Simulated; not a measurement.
Problem. Charge is removed step by step from the 3d (averaged over the sub-levels emptied) level of neutral krypton, starting from [Kr]. Level of theory: Dirac Kohn-Sham, BLYP, spin-unpolarised, spherical densities, point nucleus (a radial shooting solver on a logarithmic mesh with Libxc functionals). At the starting occupation the eigenvalue is -81.255 eV. Estimate the energy to remove one whole electron from this level, the eigenvalue at the end, and how far E(n) bends from a straight line.

Solution. Delta-SCF 93.743 eV; final eigenvalue -106.77 eV; the deviation from the straight line is -3.192 eV at 0.5 electron removed, the largest on the grid computed. Slater's transition state (half an electron removed) gives 93.608 eV. Integrating minus the eigenvalue over the occupation (Janak's theorem) gives 93.743 eV. The mean slope of the eigenvalue, de/dn, is 25.5 eV per electron.

Timing: 9 timed runs behind this took 0.12 to 0.14 s of wall time each (median 0.12 s), on one thread (processor not recorded).
